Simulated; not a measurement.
Reaction (formal exchange of groups at a Zn–C bond): `[SiH3]C1N=[C]1[ZnH]` + `BCl` → `Cl[BH][ZnH]` + `[SiH3]C1C=N1`

Isolated molecules relaxed with PBE0-D4/def2-TZVP; ΔE leaves out vibrations. CCSD(T)/CBS is the MP2 limit (def2-TZVPP, def2-QZVPP) plus CCSD(T) − MP2 in def2-TZVPP, frozen cores. This one scheme is used for every species. DFT in def2-TZVPP. Scalar relativity is left out up to krypton.

Question: Is it downhill or uphill in electronic energy at CCSD(T)/CBS, and by how much? (Best estimate.)

Answer: The calculation gave: Uphill: ΔE = +49.5 kJ/mol.

Question: What do these levels give: PBE-D4, r2SCAN-D4, ωB97M-V, PBE, PBE0, HF/def2-TZVPP, SCS-MP2/def2-TZVPP, CCSD(T)/def2-TZVPP, SCS-MP2/def2-QZVPP, HF/CBS(def2), MP2/CBS(def2), CCSD/CBS(def2)? (Best estimate.)

Answer: The calculation gave: PBE-D4 41.9, r2SCAN-D4 48.5, ωB97M-V 48.5, PBE 40.3, PBE0 44.0, HF/def2-TZVPP 57.9, SCS-MP2/def2-TZVPP 59.3, CCSD(T)/def2-TZVPP 54.1, SCS-MP2/def2-QZVPP 56.7, HF/CBS(def2) 58.0, MP2/CBS(def2) 56.2, CCSD/CBS(def2) 49.1 kJ/mol.

Largest T1 diagnostic among the species: 0.015.

From PBE to PBE0 (25 % exact exchange), in def2-TZVPP and without D4, ΔE moves by +3.7 kJ/mol.

Wall-clock times of runs on species here (4 to 10 atoms): PBE-D4/def2-TZVPP single point (4 runs), 0.6 to 4.3 s each; PBE0-D4/def2-TZVP vibrational analysis (3 runs), 3.1 to 98 s each. They ran on 2 threads of various AMD EPYC and Arm Neoverse processors (where recorded). Some hosts were shared, so the times are rough. The program was a development build.
